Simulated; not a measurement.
`[CH3][Sn]([CH3])([CH3])[Cl]` + H₂ → `[CH3][SnH]([CH3])[CH3]` + HCl  (hydrogenolysis of the Sn–Cl bond)

Calculated with an electronic-structure code (gas phase, PBE0-D4/def2-TZVP geometries, no zero-point term in ΔE). CBS: MP2 limit from def2 TZ/QZ plus the TZ coupled-cluster correction, frozen cores. This one scheme is used for every species. Functionals use def2-TZVPP. def2 core potentials past Kr. For Sn outer-core shells are correlated without core-valence functions, which leaves a few kJ/mol of doubt a bond.

CCSD(T)/CBS gives +99.5 kJ/mol.

Problem. Another level gave +100.5 kJ/mol. Which?
A. RPA@PBE/def2-TZVPP
B. BHLYP/def2-TZVPP
C. SCS-MP2/def2-TZVPP
D. r2SCAN/def2-TZVPP

Solution. D. r2SCAN 100.5, BHLYP 91.4, RPA@PBE/def2-TZVPP 84.5, SCS-MP2/def2-TZVPP 95.8 kJ/mol.

Largest T1 diagnostic among the species: 0.010.

At CCSD(T), def2-SVP lies −17.2 kJ/mol from the extrapolated value and def2-TZVPP −9.8 kJ/mol. From r2SCAN to r2SCAN0 (25 % exact exchange), in def2-TZVPP and without D4, ΔE moves by −3.3 kJ/mol.

CCSD(T)/CBS has its own doubt, a few kJ/mol and more with outer-core shells, so smaller differences from it don't rank the levels.

Wall times of runs on species here: PBE0-D4/def2-TZVP vibrational analysis (4 runs), 0.15 s to 3.5 min each. They ran on 2 to 4 threads of AMD EPYC 7R13 (where recorded), plus one NVIDIA H100 GPU for one of the runs. Some shared hosts and GPUs; development build.
